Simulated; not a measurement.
The terbium ion Tb+, 64 electrons, occupied as [Kr] 4d10 4f9 5s2 5p5.75 6s1 5d0.25 (fractional occupations, a model configuration).

Calculated with a radial shooting solver on a logarithmic mesh with Libxc functionals: Dirac Kohn-Sham, AM05, spin-unpolarised, spherical densities, finite nucleus; open shells are shared between the two j in proportion to 2j + 1; Fermi nuclear charge, rms radius 5.06 fm.

Energy parts (hartree):
| part | energy |
|---|---|
| total | -11710.0462 |
| kinetic | 12801.9758 |
| electron-nucleus | -28816.1772 |
| Hartree | 4553.6793 |
| exchange-correlation | -249.5241 |

Orbitals (lengths in bohr, moments of r in powers of bohr; <r^-3> diverges for s and p1/2; r(max) is where P^2 peaks):
\begin{tabular}{lrrrrrrr}
orbital & occ. & eigenvalue (hartree) & <1/r> & r(max) & <r^-3> & <r> & small-component weight \\ \hline
1s1/2 & 2 & -1902.058 & 73.04 & 0.01365 & - & 0.02152 & 5.87e-02 \\
2s1/2 & 2 & -315.4112 & 17.46 & 0.07772 & - & 0.09101 & 1.30e-02 \\
2p1/2 & 2 & -299.8446 & 17.45 & 0.05860 & - & 0.07592 & 1.31e-02 \\
2p3/2 & 4 & -272.4463 & 15.35 & 0.06453 & 10430 & 0.08287 & 1.21e-02 \\
3s1/2 & 2 & -70.13845 & 6.371 & 0.2202 & - & 0.2392 & 4.13e-03 \\
3p1/2 & 2 & -63.35675 & 6.289 & 0.2074 & - & 0.2288 & 4.08e-03 \\
3p3/2 & 4 & -57.70186 & 5.756 & 0.2199 & 2227 & 0.2420 & 3.80e-03 \\
3d3/2 & 4 & -45.98658 & 5.638 & 0.1743 & 375.9 & 0.2141 & 3.69e-03 \\
3d5/2 & 6 & -44.75153 & 5.506 & 0.1778 & 332.8 & 0.2183 & 3.61e-03 \\
4s1/2 & 2 & -14.08161 & 2.665 & 0.5052 & - & 0.5417 & 1.32e-03 \\
4p1/2 & 2 & -11.42487 & 2.558 & 0.5089 & - & 0.5529 & 1.24e-03 \\
4p3/2 & 4 & -10.16135 & 2.374 & 0.5357 & 498.0 & 0.5833 & 1.14e-03 \\
4d3/2 & 4 & -5.78044 & 2.154 & 0.5421 & 71.33 & 0.6179 & 9.71e-04 \\
4d5/2 & 6 & -5.55222 & 2.109 & 0.5508 & 62.17 & 0.6288 & 9.44e-04 \\
5s1/2 & 2 & -2.00522 & 1.007 & 1.182 & - & 1.325 & 2.72e-04 \\
5p1/2 & 1.91667 & -1.28745 & 0.8835 & 1.291 & - & 1.493 & 2.14e-04 \\
5p3/2 & 3.83333 & -1.12353 & 0.8182 & 1.374 & 63.42 & 1.595 & 1.88e-04 \\
4f5/2 & 3.85714 & -0.39096 & 1.525 & 0.5524 & 8.488 & 0.8858 & 5.40e-04 \\
4f7/2 & 5.14286 & -0.36191 & 1.502 & 0.5578 & 8.128 & 0.9044 & 5.27e-04 \\
6s1/2 & 1 & -0.32622 & 0.3384 & 3.258 & - & 3.721 & 3.53e-05 \\
5d3/2 & 0.1 & -0.27365 & 0.4882 & 1.967 & 3.277 & 2.683 & 6.69e-05 \\
5d5/2 & 0.15 & -0.26357 & 0.4736 & 2.021 & 2.759 & 2.761 & 6.30e-05 \\
6p1/2 & 0 & -0.21024 & 0.2698 & 4.024 & - & 4.627 & 2.27e-05 \\
6p3/2 & 0 & -0.19611 & 0.2555 & 4.259 & 5.611 & 4.879 & 2.08e-05 \\
\end{tabular}

The highest occupied level is 5d5/2 at -7.172 eV. The electron density at the nucleus is 6.848e+05 e/bohr^3. The density falls to 0.001 e/bohr^3 at r = 4.51 bohr.

The run behind this needed 0.23 s of wall time on one thread (processor not recorded).
